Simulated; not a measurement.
`C=C[CH2][GaH][Cl]` + H₂S → `[SH][GaH][Cl]` + `C=CC` at 600 K and 1 bar (ligand exchange at a Ga–C bond).

Computed with an electronic-structure code on PBE0-D4/def2-TZVP structures; ΔE is electronic, products minus reactants. CBS: MP2 limit from def2 TZ/QZ plus the TZ coupled-cluster correction, frozen cores. This one scheme is used for every species. For Ga outer-core shells are correlated without core-valence functions, which leaves a few kJ/mol of doubt a bond. Scalar relativity is left out up to krypton. One conformer a species, not always the lowest.

```csv
species,CCSD(T)/CBS energy (Eh),H − E (kJ/mol),S (J/(mol·K))
`C=C[CH2][GaH][Cl]`,-2501.51881,268.5,468.2
H₂S,-398.97279,60.8,230.9
`[SH][GaH][Cl]`,-2782.78263,87.0,371.4
`C=CC`,-117.74610,248.6,323.1
```

H − E and S are ideal-gas, rigid-rotor, harmonic terms from PBE0-D4/def2-TZVP, for one conformer and one mirror image of each species. 1 Eh = 2625.50 kJ/mol, R = 8.31446 J/(mol·K).

By hand: ΔE, ΔH, ΔS and ΔG.

ΔE = (-2782.78263) + (-117.74610) − (-2501.51881) − (-398.97279) = -0.03713 Eh = -97.5 kJ/mol. Δ(H − E) = 87.0 + 248.6 − 268.5 − 60.8 = 6.3, so ΔH = -91.2 kJ/mol. ΔS = 371.4 + 323.1 − 468.2 − 230.9 = -4.6 J/(mol·K). ΔG = -91.2 − 600 × (-4.6)/1000 = -88.4 kJ/mol.

By hand: the equilibrium constant, and the temperature at which ΔG would vanish if ΔH and ΔS stayed fixed.

log₁₀ K = −ΔG/(RT ln 10) = 7.7. ΔG = 0 at ΔH/ΔS = 19826 K, far beyond where these terms or the molecules hold.

The number of gas molecules stays the same, so ΔS is small and ΔH decides. A doubt of 5 kJ/mol in ΔE shifts log₁₀ K by 0.4 here. Other conformers and mirror images would add mixing entropy, several J/(mol·K) or more a flexible species. Modes under 60 cm⁻¹, often nearly free rotors, make the harmonic entropy too high. These are equilibria of isolated gas molecules and say nothing of rates. Largest T1 diagnostic: 0.012 (customary marks: 0.02 for closed shells, 0.045 for open ones).

Wall-clock times of runs on species here (3 to 11 atoms): PBE0-D4/def2-TZVP relaxation (4 runs), 0.6 to 67 s each; PBE0-D4/def2-TZVP vibrational analysis (4 runs), 2.9 s to 3.9 min each. They ran on 2 to 4 threads of Arm Neoverse V1 (where recorded). Some hosts were shared with other jobs. The program was a development build.
